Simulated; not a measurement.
Excited configurations of Ra II: one electron is placed in a higher orbital outside [Rn]. The ground configuration is [Rn] 7s1. Method: scalar-relativistic Kohn-Sham, r2SCAN, spin-polarised, spherical densities, finite nucleus; open shells are filled with parallel spins first (spin-orbit coupling, left out, can overturn this in heavy ions); meta-GGA in the generalised Kohn-Sham scheme; Fermi nuclear charge, rms radius 5.7211 fm; computed with a radial shooting solver on a logarithmic mesh with Libxc functionals. Excitation = E - E(ground); binding = E(ion) - E, where the ion is the core of charge +2; n* = 2/sqrt(2 binding) in atomic units, and the quantum defect is n - n*.

outer orbital  excitation (eV)  binding (eV)     n*  quantum defect  eigenvalue (eV)  <r> (bohr)
5f                       5.676         4.298  3.558           1.442           -2.331       5.478
6d                       1.759         8.215  2.574           3.426           -5.534       3.672
6f                       6.790         3.184  4.135           1.865           -2.297       9.975
7p                       3.042         6.932  2.802           4.198           -5.510       5.698
7d                       5.795         4.179  3.609           3.391           -3.176       8.662
7f                       7.847         2.127  5.059           1.941           -1.641       16.80

The Delta-SCF ionisation energy is 9.974 eV (NIST Atomic Spectra Database: 10.147 eV, measured). Self-interaction in the functional shifts the binding energies and quantum defects, so they are the method's values and not measured ones.

Time and hardware: 8 timed runs behind this took 0.27 to 0.47 s of wall time each (median 0.34 s), on one thread (processor not recorded).
